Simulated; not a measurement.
Problem. Species: Np II. Configuration: [Rn] 5f4 6d1 7s1. Method: Dirac Kohn-Sham, LDA (Slater exchange, Perdew-Wang correlation), spin-unpolarised, spherical densities, finite nucleus; open shells fill j = l - 1/2 first; Fermi nuclear charge, rms radius 5.7436 fm; computed with a radial shooting solver on a logarithmic mesh with Libxc functionals. Some entries of the table are withheld. Estimate them.

orbital,occ.,eigenvalue (eV),<r> (bohr),<r^2> (bohr^2)
1s1/2,2,-118654.0,0.01345,0.0002545
2s1/2,2,-22260.21,0.05565,0.003741
2p1/2,2,-21503.21,0.04496,0.002567
2p3/2,4,-17468.79,0.05532,0.003730
3s1/2,2,-5643.959,0.1449,0.02421
3p1/2,2,-5293.117,0.1360,0.02169
3p3/2,4,-4361.104,0.1546,0.02780
3d3/2,4,-3796.119,0.1332,0.02082
3d5/2,6,-3607.924,0.1387,0.02245
4s1/2,2,-1451.317,0.3148,0.1120
4p1/2,2,-1291.643,0.3127,0.1114
4p3/2,4,-1047.060,0.3496,0.1389
4d3/2,4,-790.2416,0.3458,0.1378
4d5/2,6,-745.3770,0.3568,0.1465
4f5/2,6,-407.3441,0.3449,0.1392
4f7/2,8,-395.5401,0.3503,0.1435
5s1/2,2,-329.5262,0.6535,0.4777
5p1/2,2,-266.6750,0.6785,0.5173
5p3/2,4,-207.6415,0.7583,0.6456
5d3/2,4,-115.0739,0.8469,0.8149
5d5/2,6,-106.3007,0.8752,0.8702
6s1/2,2,-55.6877,1.441,2.319
6p1/2,2,-37.3741,(1),2.914
6p3/2,4,-27.7333,(2),3.872
5f5/2,4,-10.6630,1.390,2.404
5f7/2,0,-9.7011,1.436,2.583
7s1/2,1,-9.6299,3.689,15.21
6d3/2,1,-8.3792,(3),9.443
6d5/2,0,-7.7693,(4),10.43
7p1/2,0,-6.2654,4.487,22.57
7p3/2,0,-5.2351,5.070,28.76
6f5/2,0,-1.1169,11.16,146.0
6f7/2,0,-1.1109,11.26,148.6

Solution. 
(1) 6p1/2 <r> (bohr): 1.610
(2) 6p3/2 <r> (bohr): 1.854
(3) 6d3/2 <r> (bohr): 2.849
(4) 6d5/2 <r> (bohr): 2.995

Run time: the calculation behind this took 0.49 s (wall time) on one thread (processor not recorded).
